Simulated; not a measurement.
Reactions of `OB[SiH2][SiH2]F`.

Program: an electronic-structure code. Geometries: PBE0-D4/def2-TZVP. ΔE: electronic, gas phase. CCSD(T)/CBS is the MP2 limit (def2-TZVPP, def2-QZVPP) plus CCSD(T) − MP2 in def2-TZVPP, frozen cores. This one scheme is used for every species. DFT in def2-TZVPP. B3LYP here is the variant with VWN-RPA as its local correlation; programs differ in this. def2 core potentials past Kr. For Ge, Sn outer-core shells are correlated without core-valence functions, which leaves a few kJ/mol of doubt a bond. Scalar relativity is left out up to krypton. Each species was taken in one conformer, which may not be the lowest.

```json
{"reaction": "`OB[SiH2][SiH2]F` + `BO` → `BO[SiH2]F` + `OB[SiH3]`", "r2SCAN-D4 (kJ/mol)": "-90", "B3LYP-D4 (kJ/mol)": "-95"}
{"reaction": "`OB[SiH2][SiH2]F` + `CN[SiH2]O` → `CN([SiH2]O)[SiH2]F` + `OB[SiH3]`", "r2SCAN-D4 (kJ/mol)": "-69", "B3LYP-D4 (kJ/mol)": "-73"}
{"reaction": "`OB[SiH2][SiH2]F` + `[CH3][AlH2]` → `OB[CH2][AlH2]` + `F[SiH2][SiH3]`", "r2SCAN-D4 (kJ/mol)": "-42", "B3LYP-D4 (kJ/mol)": "-40"}
{"reaction": "`OB[SiH2][SiH2]F` + `[OH][SnH3]` → `OB[O][SnH3]` + `F[SiH2][SiH3]`", "r2SCAN-D4 (kJ/mol)": "-166", "B3LYP-D4 (kJ/mol)": "-167"}
{"reaction": "`OB[SiH2][SiH2]F` + `[AlH3]` → `OB[SiH2][AlH2]` + `F[SiH3]`", "r2SCAN-D4 (kJ/mol)": "-10", "B3LYP-D4 (kJ/mol)": "-6"}
{"reaction": "`OB[SiH2][SiH2]F` + HCl → `F[SiH2][SiH2]Cl` + `BO`", "r2SCAN-D4 (kJ/mol)": "-96", "B3LYP-D4 (kJ/mol)": "-100"}
{"reaction": "`OB[SiH2][SiH2]F` + `N=C[SiH3]` → `N=C([SiH3])BO` + `F[SiH2][SiH3]`", "r2SCAN-D4 (kJ/mol)": "-22", "B3LYP-D4 (kJ/mol)": "-23"}
{"reaction": "`OB[SiH2][SiH2]F` + `B[CH2][GeH2][SiH3]` → `BC[SiH2]BO` + `F[SiH2][GeH2][SiH3]`", "r2SCAN-D4 (kJ/mol)": "-20", "B3LYP-D4 (kJ/mol)": "-19"}
{"reaction": "`OB[SiH2][SiH2]F` + CH₃SH → `CS[SiH2]BO` + `F[SiH3]`", "r2SCAN-D4 (kJ/mol)": "-45", "B3LYP-D4 (kJ/mol)": "-46"}
{"reaction": "`OB[SiH2][SiH2]F` + H₂S → `F[SiH2][SiH2]S` + `BO`", "r2SCAN-D4 (kJ/mol)": "-63", "B3LYP-D4 (kJ/mol)": "-65"}
```

Task: Give the CCSD(T)/CBS values in the same order. (Best estimate.)

Result: Computed: -100, -78, -43, -168, -11, -101, -25, -19, -51, -66 kJ/mol.

Largest T1 diagnostic: 0.015, for `OB[SiH2][AlH2]`.

Wall-clock times of runs on species here (2 to 14 atoms): PBE0-D4/def2-TZVPP single point (25 runs), 0.2 to 6.5 s each on 2 to 4 threads, plus one NVIDIA H100 GPU for one of the runs; PBE0-D4/def2-TZVP vibrational analysis (18 runs), 1.5 s to 3 min each on 2 to 4 threads, plus one NVIDIA H100 GPU for one of the runs. They ran on various AMD EPYC, Arm Neoverse and Intel Xeon processors (where recorded). Some hosts and some GPUs were shared, so the times are rough. The program was a development build.
